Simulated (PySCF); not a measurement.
Isomers of C8H9ClOS.

All values: PBE0/pcSseg-1 (PySCF) at GFN2-xTB geometries, gas phase, one conformer each.

**Question.** Rank by the highest IAO charge on any atom, highest value first.
A. `[CH3:1][CH:2]([CH3:3])[c:4]1[cH:5][cH:6][c:7]([C:8](=[O:9])[Cl:10])[s:11]1` with C1–C2–C4–C5 63°, C6–C7–C8–O9 0°
B. `[CH3:1][c:2]1[s:3][c:4]([C:5](=[O:6])[Cl:7])[c:8]([CH3:9])[c:10]1[CH3:11]` with S3–C4–C5–O6 179°
C. `[CH3:1][CH:2]([CH3:3])[c:4]1[cH:5][s:6][c:7]([C:8](=[O:9])[Cl:10])[cH:11]1` with C1–C2–C4–C5 119°, S6–C7–C8–O9 0°

**Answer.** C (+0.390 e), A (+0.375 e), B (+0.357 e).

**Question.** Rank by HOMO energy, lowest first.
A. `[CH3:1][c:2]1[s:3][c:4]([C:5](=[O:6])[Cl:7])[c:8]([CH3:9])[c:10]1[CH3:11]` with S3–C4–C5–O6 179°
B. `[CH3:1][CH:2]([CH3:3])[c:4]1[cH:5][s:6][c:7]([C:8](=[O:9])[Cl:10])[cH:11]1` with C1–C2–C4–C5 119°, S6–C7–C8–O9 0°
C. `[CH3:1][CH:2]([CH3:3])[c:4]1[cH:5][cH:6][c:7]([C:8](=[O:9])[Cl:10])[s:11]1` with C1–C2–C4–C5 63°, C6–C7–C8–O9 0°

**Answer.** B (-7.51 eV), C (-7.37 eV), A (-7.11 eV).

All values together:

```tsv
SMILES	μ (D)	HOMO (eV)	LUMO (eV)	lowest IAO charge (e)	highest IAO charge (e)	lowest Hirshfeld charge (e)	highest Hirshfeld charge (e)
CC(C)c1ccc(C(=O)Cl)s1	5.43	-7.37	-2.19	-0.412 (C)	+0.375 (S)	-0.213 (O)	+0.152 (C)
Cc1sc(C(=O)Cl)c(C)c1C	5.61	-7.11	-2.00	-0.436 (C)	+0.357 (S)	-0.203 (O)	+0.153 (C)
CC(C)c1ccsc1C(=O)Cl	4.26	-7.56	-2.24	-0.417 (C)	+0.389 (S)	-0.193 (O)	+0.157 (C)
CC(C)c1csc(C(=O)Cl)c1	5.12	-7.51	-2.31	-0.415 (C)	+0.390 (S)	-0.215 (O)	+0.153 (C)
```

Conformers: `[CH3:1][CH:2]([CH3:3])[c:4]1[cH:5][cH:6][c:7]([C:8](=[O:9])[Cl:10])[s:11]1` with C1–C2–C4–C5 63°, C6–C7–C8–O9 0°; `[CH3:1][c:2]1[s:3][c:4]([C:5](=[O:6])[Cl:7])[c:8]([CH3:9])[c:10]1[CH3:11]` with S3–C4–C5–O6 179°; `[CH3:1][CH:2]([CH3:3])[c:4]1[cH:5][cH:6][s:7][c:8]1[C:9](=[O:10])[Cl:11]` with C1–C2–C4–C5 91°, S7–C8–C9–O10 -179°; `[CH3:1][CH:2]([CH3:3])[c:4]1[cH:5][s:6][c:7]([C:8](=[O:9])[Cl:10])[cH:11]1` with C1–C2–C4–C5 119°, S6–C7–C8–O9 0°.

Time and hardware: 4 timed runs behind this (PBE0/pcSseg-1 NMR shielding; inputs of 20 atoms) took 53 to 87 s of wall time each, on one thread of various Arm Neoverse and Intel Xeon processors (where recorded). Some hosts were shared with other jobs.
